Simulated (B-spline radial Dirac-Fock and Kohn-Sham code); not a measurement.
**Auger decay of the 4s hole in Lr³⁺**

System: lawrencium as Lr³⁺, [Rn] 5f14.

The run's input, task.json:

```json
{"items": [{
  "Z": 103,
  "q": 3,
  "cfg": [[1, 0, 2], [2, 0, 2], [2, 1, 6], [3, 0, 2], [3, 1, 6], [3, 2, 10], [4, 0, 2], [4, 1, 6], [4, 2, 10], [4, 3, 14], [5, 0, 2], [5, 1, 6], [5, 2, 10], [5, 3, 14], [6, 0, 2], [6, 1, 6]],
  "A": 266,
  "rrms": 5.9465,
  "do": ["binding", "quiet", "decay"],
  "holes": ["K", "L1", "L2", "L3", "M1", "M2", "M3", "M4", "M5", "N1", "N2", "N3", "N4", "N5", "N6", "N7"]
}]}
```

Command: `python xray_run.py task.json out`

Calculated with a B-spline atomic structure program, using a relativistic independent-particle model: LDA orbitals of the hole state, radiative multipoles to third order, Auger rates from the Coulomb interaction with a continuum orbital, Dirac-Fock energies. Kinetic energies are configuration averages from the vacuum level; the two-hole energies are estimated from single-hole states.

```
transition  kinetic energy (eV)  width (meV)  share (%)
   N1-N3O1                79.34          746        5.6
   N1-N2P1                88.04          211        1.6
   N1-N2P2                119.3          179        1.3
   N1-N2P3                140.5          216        1.6
   N1-N2O6                148.0         1270        9.5
   N1-N2O7                150.7         1380       10.4
   N1-N3O2                170.0          953        7.1
   N1-N3O3                289.4          636        4.8
   N1-N4O1                410.0          350        2.6
   N1-N3O4                423.2          506        3.8
   N1-N3O5                441.3          623        4.7
   N1-N5O1                488.0          478        3.6
   N1-N4O2                501.4          131        1.0
   N1-N3P1                534.7          141        1.1
   N1-N3P2                565.8          152        1.1
   N1-N5O2                578.8          180        1.3
   N1-N3O7                597.5          179        1.3
   N1-N6N6                749.5          184        1.4
   N1-N6N7                769.6          336        2.5
   N1-N7N7                792.6          300        2.2
   N1-N6O1                924.7          419        3.1
   N1-N7O1                946.2          538        4.0
   N1-N6O3               1134.6          323        2.4
   N1-N7O3               1156.1          311        2.3
```

Coster-Kronig rates are the weakest part of this model and often come out 1.5 to 2.5 times too large. The listed channels hold 80 % of the non-radiative rate. Summed by principal shells, of 13.4 eV in all: NNO 76.1 %, NNP 10.2 %, NNN 8.5 %, NOO 4.3 %, NOP 0.7 %.
